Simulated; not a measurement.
Born–Oppenheimer molecular dynamics of CH$_{2}$BF$_{2}$N (7 atoms, charge 0, multiplicity 1). It starts from a relaxed structure.

Level of theory: RKS PBE0-D4/6-31G.

- ensemble: NVT, Langevin thermostat
- time step: 0.5 fs
- steps asked: 300
- set temperature: 500 K
- friction: 0.02 /fs
- masses: H 10 u
- seed: 837376

Frames 0.5 fs apart, positions in Å, forces in eV/Å.

Velocities at 65.0 fs (Å/ps):

```
F -2.44 3.32 -4.09
B 1.15 -2.14 1.20
N 4.08 -2.94 -9.10
C 5.04 2.24 1.32
F 0.20 -10.27 0.17
H -11.49 -3.42 12.42
H 3.84 0.19 -2.46
```

```xyz
7
Properties=species:S:1:pos:R:3:forces:R:3 time_fs=65.0 energy_less_start_eV=0.500 T=448
F -2.262 0.297 0.199 1.02 -0.41 -0.17
B -0.914 0.038 0.109 0.24 0.16 -0.11
N 0.284 0.338 0.716 -0.17 0.30 2.88
C 0.445 -0.468 -0.539 0.30 3.00 -1.46
F 0.926 -1.760 -0.637 0.03 -0.70 0.80
H 0.735 0.769 1.605 -0.56 -1.28 -2.56
H 1.023 0.160 -1.293 -0.86 -1.08 0.62
7
Properties=species:S:1:pos:R:3:forces:R:3 time_fs=65.5 energy_less_start_eV=0.519 T=423
F -2.264 0.298 0.197 1.12 -0.43 -0.16
B -0.913 0.037 0.110 0.13 0.18 -0.18
N 0.287 0.336 0.711 -0.17 0.40 3.14
C 0.447 -0.466 -0.538 0.33 2.78 -1.55
F 0.926 -1.765 -0.637 -0.02 -0.51 0.80
H 0.730 0.767 1.610 -0.55 -1.32 -2.68
H 1.025 0.160 -1.294 -0.84 -1.11 0.62
7
Properties=species:S:1:pos:R:3:forces:R:3 time_fs=66.0 energy_less_start_eV=0.535 T=414
F -2.265 0.300 0.196 1.24 -0.46 -0.16
B -0.912 0.035 0.109 -0.02 0.21 -0.22
N 0.289 0.335 0.707 -0.19 0.49 3.36
C 0.450 -0.464 -0.538 0.38 2.52 -1.63
F 0.927 -1.770 -0.636 -0.07 -0.29 0.81
H 0.724 0.765 1.615 -0.52 -1.35 -2.77
H 1.026 0.160 -1.295 -0.82 -1.12 0.62
7
Properties=species:S:1:pos:R:3:forces:R:3 time_fs=66.5 energy_less_start_eV=0.550 T=406
F -2.267 0.303 0.195 1.37 -0.49 -0.16
B -0.910 0.034 0.109 -0.17 0.24 -0.26
N 0.291 0.334 0.704 -0.23 0.56 3.55
C 0.452 -0.461 -0.537 0.45 2.25 -1.73
F 0.927 -1.776 -0.636 -0.13 -0.08 0.81
H 0.718 0.762 1.618 -0.48 -1.36 -2.84
H 1.027 0.160 -1.297 -0.80 -1.13 0.62
7
Properties=species:S:1:pos:R:3:forces:R:3 time_fs=67.0 energy_less_start_eV=0.563 T=414
F -2.268 0.304 0.193 1.47 -0.52 -0.15
B -0.909 0.032 0.108 -0.28 0.28 -0.29
N 0.293 0.333 0.701 -0.30 0.62 3.70
C 0.454 -0.458 -0.536 0.51 1.97 -1.82
F 0.928 -1.781 -0.636 -0.19 0.14 0.81
H 0.712 0.759 1.621 -0.43 -1.37 -2.87
H 1.029 0.160 -1.298 -0.78 -1.13 0.61
7
Properties=species:S:1:pos:R:3:forces:R:3 time_fs=67.5 energy_less_start_eV=0.571 T=441
F -2.269 0.306 0.191 1.56 -0.54 -0.15
B -0.908 0.031 0.108 -0.39 0.32 -0.31
N 0.296 0.332 0.698 -0.38 0.68 3.83
C 0.456 -0.453 -0.536 0.57 1.66 -1.89
F 0.929 -1.786 -0.636 -0.25 0.37 0.81
H 0.705 0.756 1.623 -0.37 -1.36 -2.89
H 1.030 0.160 -1.300 -0.75 -1.12 0.60
7
Properties=species:S:1:pos:R:3:forces:R:3 time_fs=68.0 energy_less_start_eV=0.576 T=412
F -2.270 0.307 0.189 1.66 -0.57 -0.14
B -0.906 0.029 0.108 -0.52 0.36 -0.34
N 0.298 0.331 0.695 -0.46 0.72 3.93
C 0.458 -0.448 -0.536 0.64 1.31 -1.93
F 0.930 -1.792 -0.636 -0.32 0.61 0.81
H 0.699 0.752 1.624 -0.29 -1.34 -2.88
H 1.030 0.160 -1.300 -0.70 -1.10 0.56
7
Properties=species:S:1:pos:R:3:forces:R:3 time_fs=68.5 energy_less_start_eV=0.578 T=403
F -2.270 0.308 0.188 1.73 -0.60 -0.14
B -0.904 0.026 0.107 -0.63 0.41 -0.36
N 0.301 0.329 0.693 -0.55 0.75 3.99
C 0.459 -0.443 -0.536 0.70 0.96 -1.94
F 0.930 -1.797 -0.635 -0.38 0.84 0.79
H 0.693 0.747 1.625 -0.22 -1.31 -2.85
H 1.031 0.159 -1.301 -0.65 -1.06 0.50
7
Properties=species:S:1:pos:R:3:forces:R:3 time_fs=69.0 energy_less_start_eV=0.578 T=439
F -2.270 0.308 0.186 1.78 -0.62 -0.13
B -0.903 0.024 0.108 -0.68 0.46 -0.38
N 0.303 0.329 0.692 -0.67 0.75 4.01
C 0.460 -0.437 -0.537 0.72 0.62 -1.90
F 0.932 -1.802 -0.634 -0.43 1.06 0.78
H 0.687 0.742 1.626 -0.14 -1.27 -2.81
H 1.031 0.159 -1.300 -0.58 -1.00 0.43
7
Properties=species:S:1:pos:R:3:forces:R:3 time_fs=69.5 energy_less_start_eV=0.573 T=435
F -2.269 0.307 0.184 1.80 -0.63 -0.12
B -0.903 0.022 0.108 -0.63 0.50 -0.39
N 0.305 0.329 0.691 -0.83 0.71 3.94
C 0.462 -0.431 -0.538 0.69 0.30 -1.80
F 0.933 -1.807 -0.632 -0.48 1.27 0.76
H 0.681 0.736 1.626 -0.05 -1.22 -2.73
H 1.030 0.158 -1.300 -0.50 -0.93 0.34
7
Properties=species:S:1:pos:R:3:forces:R:3 time_fs=70.0 energy_less_start_eV=0.565 T=406
F -2.268 0.305 0.182 1.80 -0.64 -0.11
B -0.902 0.020 0.108 -0.57 0.54 -0.39
N 0.307 0.329 0.691 -0.99 0.64 3.78
C 0.464 -0.425 -0.539 0.64 0.01 -1.67
F 0.934 -1.812 -0.631 -0.52 1.46 0.73
H 0.676 0.731 1.625 0.05 -1.15 -2.61
H 1.030 0.158 -1.300 -0.41 -0.86 0.26
7
Properties=species:S:1:pos:R:3:forces:R:3 time_fs=70.5 energy_less_start_eV=0.552 T=450
F -2.267 0.304 0.181 1.79 -0.64 -0.11
B -0.901 0.018 0.107 -0.48 0.58 -0.37
N 0.309 0.330 0.693 -1.16 0.53 3.53
C 0.466 -0.419 -0.541 0.57 -0.27 -1.51
F 0.935 -1.816 -0.630 -0.56 1.64 0.71
H 0.670 0.725 1.623 0.16 -1.06 -2.43
H 1.030 0.158 -1.300 -0.32 -0.78 0.17
```

Of the whole run (150 fs, mean temperature of the second half 439 K): The mean temperature of the second half is 12 % below the set value. A run of 0.15 ps of so small a system gives no equilibrium averages. Limits of this set-up: no polarisation functions.

Run time: 6.5 min on 1 thread of Arm Neoverse V1, with other jobs on the host, peak memory 0.09 GiB.
